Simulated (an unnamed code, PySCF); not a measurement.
Gas-phase reaction in SMILES: C[SiH](Cl)O[SiH3] + 4 [H][H] (H2) → C (CH4) + Cl (HCl) + O (H2O) + 2 [SiH4] (SiH4)
Geometries: B3LYP-D3(BJ)/def2-TZVP minima from the unnamed code, one conformer each, not searched for the lowest. Frequencies are from the unnamed code or PySCF.

Wanted: energy of full hydrogenation (enthalpy at 298 K, with B3LYP-D3(BJ) rigid-rotor harmonic-oscillator terms), in kJ/mol. Correlated levels leave the core frozen unless marked. No spin-orbit coupling. No relativistic terms. Basis-set limits of correlation are two-point, X^-3; Hartree-Fock from the larger set. [CCSD(T)-MP2]/basis is that difference in the basis named.

```json
[
 {"level": "revPBE-D3(BJ)/def2-TZVPD", "program": "unnamed code + dftd3", "energy of full hydrogenation (kJ/mol)": "244.4"},
 {"level": "B3LYP/def2-TZVPD", "program": "unnamed code", "energy of full hydrogenation (kJ/mol)": "227.3"},
 {"level": "PBE0-D3(BJ)/def2-TZVP", "program": "unnamed code + dftd3", "energy of full hydrogenation (kJ/mol)": "251.8"},
 {"level": "PBE0-D4/def2-TZVP", "program": "unnamed code + dftd4", "energy of full hydrogenation (kJ/mol)": "253.3"},
 {"level": "PBE0/def2-QZVPP", "program": "unnamed code", "energy of full hydrogenation (kJ/mol)": "226.5"},
 {"level": "BHLYP-D4/def2-TZVPD", "program": "unnamed code + dftd4", "energy of full hydrogenation (kJ/mol)": "259.7"},
 {"level": "r2SCANh/def2-TZVPD", "program": "unnamed code", "energy of full hydrogenation (kJ/mol)": "264.5"},
 {"level": "HSE06/def2-TZVPD", "program": "unnamed code", "energy of full hydrogenation (kJ/mol)": "227.0"},
 {"level": "CAM-B3LYP-D4/def2-TZVPD", "program": "unnamed code + dftd4", "energy of full hydrogenation (kJ/mol)": "251.2"},
 {"level": "wB97X-V/def2-TZVPD", "program": "unnamed code", "energy of full hydrogenation (kJ/mol)": "250.9"},
 {"level": "B2GP-PLYP-D4/def2-TZVPD", "program": "unnamed code + dftd4", "energy of full hydrogenation (kJ/mol)": "268.9"},
 {"level": "RPA@PBE/cc-pV(T+d)Z", "program": "unnamed code", "energy of full hydrogenation (kJ/mol)": "240.6"},
 {"level": "MP2/6-31G*", "program": "unnamed code", "energy of full hydrogenation (kJ/mol)": "316.4"},
 {"level": "MP2/cc-pV(T+d)Z", "program": "unnamed code", "energy of full hydrogenation (kJ/mol)": "282.8"},
 {"level": "MP2/cc-pV(Q+d)Z", "program": "unnamed code", "energy of full hydrogenation (kJ/mol)": "287.8"},
 {"level": "RI-MP2/cc-pV(T+d)Z", "program": "unnamed code", "energy of full hydrogenation (kJ/mol)": "282.9"},
 {"level": "SCS-MP2/cc-pV(D+d)Z", "program": "unnamed code", "energy of full hydrogenation (kJ/mol)": "205.7"},
 {"level": "CCSD/aug-cc-pV(D+d)Z", "program": "unnamed code", "energy of full hydrogenation (kJ/mol)": "167.9"},
 {"level": "CCSD(T)/STO-3G", "program": "unnamed code", "energy of full hydrogenation (kJ/mol)": "229.7"},
 {"level": "RI-MP2/CBS(cc-pV(T+d)Z,cc-pV(Q+d)Z)+[CCSD(T)-MP2]/cc-pV(T+d)Z", "program": "unnamed code", "energy of full hydrogenation (kJ/mol)": "261.2"},
 {"level": "CCSD(T)/CBS(cc-pV(T+d)Z,cc-pV(Q+d)Z)", "program": "unnamed code", "energy of full hydrogenation (kJ/mol)": "267.7"}
]
```
